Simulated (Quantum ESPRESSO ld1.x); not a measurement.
All-electron atom: Po XXXII in [Kr] 4d10 4f7.

Calculated with ld1.x of Quantum ESPRESSO 7.5: Dirac Kohn-Sham, BLYP, spin-unpolarised, spherical densities, point nucleus; open shells are shared between the two j in proportion to 2j + 1.

Energy parts (hartree):
| part | energy |
|---|---|
| total | -21766.36 |
| kinetic | 25660.69 |
| electron-nucleus | -53201.60 |
| Hartree | 6140.41 |
| exchange-correlation | -365.85 |

Orbitals (lengths in bohr, moments of r in powers of bohr; <r^-3> diverges for s and p1/2):
orbital  occ.  eigenvalue (hartree)      <r>  <1/r>  <r^-3>
1s1/2       2              -3461.56  0.01553  105.4       -
2s1/2       2              -656.255  0.06464  26.16       -
2p1/2       2              -632.273  0.05290  26.09       -
2p3/2       4              -541.933  0.06207  20.53   25490
3s1/2       2              -188.521   0.1677  9.608       -
3p1/2       2              -177.738   0.1583  9.510       -
3p3/2       4              -157.319   0.1747  8.055    6122
3d3/2       4              -139.807   0.1515  7.950    1077
3d5/2       6              -135.494   0.1565  7.632   869.6
4s1/2       2              -71.0173   0.3580  4.245       -
4p1/2       2              -66.2810   0.3564  4.148       -
4p3/2       4              -60.7026   0.3860  3.657    1703
4d3/2       4              -53.0471   0.3805  3.504   284.2
4d5/2       6              -51.9440   0.3890  3.398   225.9
4f5/2       3              -42.2067   0.3687  3.174   56.32
4f7/2       4              -41.9117   0.3725  3.136   53.60

The highest occupied level is 4f7/2 at -1140.5 eV. For comparison, the ionisation energy in NIST's Atomic Spectra Database is 1180 eV (theoretical). In exact Kohn-Sham theory the highest level is minus the ionisation energy; the functional's error, spin-orbit coupling or QED terms that a run lacks, the filling of open shells and the uncertainty of a tabulated value can all part the two. The density falls to 0.001 e/bohr^3 at r = 1.16 bohr.

Beside tabulated values, note that spin-unpolarised runs miss the spin-polarisation part of the exchange energy of open shells.

The calculation behind this took 1.3 s of wall time on one thread (processor not recorded).
